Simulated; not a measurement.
Reaction (ligand exchange at a B–I bond): `FB(F)I` + `CCO` → `CCOB(F)F` + HI

Gas-phase electronic energies from the program, PBE0-D4/def2-TZVP geometries. CCSD(T)/CBS adds triple-zeta CCSD(T) − MP2 to the extrapolated MP2 energy (def2 sets, frozen cores). DFT in def2-TZVPP. Elements past krypton have def2 core potentials. For I outer-core shells are correlated without core-valence functions, which leaves a few kJ/mol of doubt a bond. Each species was taken in one conformer, which may not be the lowest.

```
  level  ΔE (kcal/mol)
   BLYP          -20.4
LC-ωPBE          -21.0
```

**Question.** What does CCSD(T)/CBS give? (Best estimate.)

**Answer.** The program gave: -20.8 kcal/mol. The listed levels differ from it by 0.4, -0.2 kcal/mol.

Largest T1 diagnostic among the species: 0.012.

From r2SCAN to r2SCAN0 (25 % exact exchange), in def2-TZVPP and without D4, ΔE moves by −0.8 kcal/mol. Leaving LDA and LC-ωPBE aside and taking each functional with its dispersion term where it has one, the values, not all of them listed here, spread over 5.6 kcal/mol, from CAM-B3LYP-D4 to revPBE-D4. LDA lies −3.1 kcal/mol from PBE without D4. In def2-TZVPP, CCSD(T) changes the Hartree–Fock value by +3.7 kcal/mol (the triples alone add +0.8 kcal/mol) and MP2 changes it by +5.4 kcal/mol.

CCSD(T)/CBS has its own doubt, a few kJ/mol and more with outer-core shells, so smaller differences from it don't rank the levels.

Wall times of runs on species here (2 to 11 atoms): revPBE-D4/def2-TZVPP single point (4 runs), 0.3 to 6 s each; LC-wPBE/def2-TZVPP single point (2 runs), 3.9 to 4.2 s each; B3LYP-D4/def2-TZVPP single point (4 runs), 0.4 to 8.5 s each; PBE0-D4/def2-TZVP vibrational analysis (4 runs), 3.6 s to 4.2 min each. They ran on 2 to 4 threads of Arm Neoverse N1 (where recorded). Some hosts were shared, and the program was a development build.
